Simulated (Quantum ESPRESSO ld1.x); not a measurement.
U LVII, configuration [Kr]. All-electron calculation, Dirac Kohn-Sham, relativistic LDA (MacDonald-Vosko exchange, VWN5 correlation), spin-unpolarised, spherical densities, point nucleus. Program: ld1.x of Quantum ESPRESSO 7.5.

Unscreened Slater integrals over Kohn-Sham orbitals (eV). Large and small components are both included. Empty in this configuration: 4d3/2.

integral,value
"F0(4p3/2,4p3/2)",78.354
"F2(4p3/2,4p3/2)",40.319
"F0(4p3/2,4p1/2)",81.482
"G2(4p3/2,4p1/2)",39.662
"F0(4p3/2,4s1/2)",80.791
"G1(4p3/2,4s1/2)",52.945
"F0(4p3/2,3d5/2)",99.294
"F2(4p3/2,3d5/2)",29.079
"G1(4p3/2,3d5/2)",9.2527
"G3(4p3/2,3d5/2)",9.4504
"F0(4p3/2,4d3/2)",80.031
"F2(4p3/2,4d3/2)",40.245
"G1(4p3/2,4d3/2)",47.987
"G3(4p3/2,4d3/2)",31.165
"F0(4p1/2,4p1/2)",85.270
"F0(4p1/2,4s1/2)",84.391
"G1(4p1/2,4s1/2)",55.573
"F0(4p1/2,3d5/2)",106.27
"G3(4p1/2,3d5/2)",10.781
"F0(4p1/2,4d3/2)",83.556
"G1(4p1/2,4d3/2)",53.203
"F0(4s1/2,4s1/2)",83.630
"F0(4s1/2,3d5/2)",104.22
"G2(4s1/2,3d5/2)",10.258
"F0(4s1/2,4d3/2)",82.773
"G2(4s1/2,4d3/2)",40.453
"F0(3d5/2,3d5/2)",179.26
"F2(3d5/2,3d5/2)",92.209
"F4(3d5/2,3d5/2)",59.533
"F0(3d5/2,4d3/2)",104.26
"F2(3d5/2,4d3/2)",32.516
"G2(3d5/2,4d3/2)",12.640
"G4(3d5/2,4d3/2)",10.131
"F0(4d3/2,4d3/2)",82.231
"F2(4d3/2,4d3/2)",41.421

The calculation behind this needed 0.69 s of wall time on one thread of Intel Xeon at 2.6 GHz. The host was shared with other jobs.
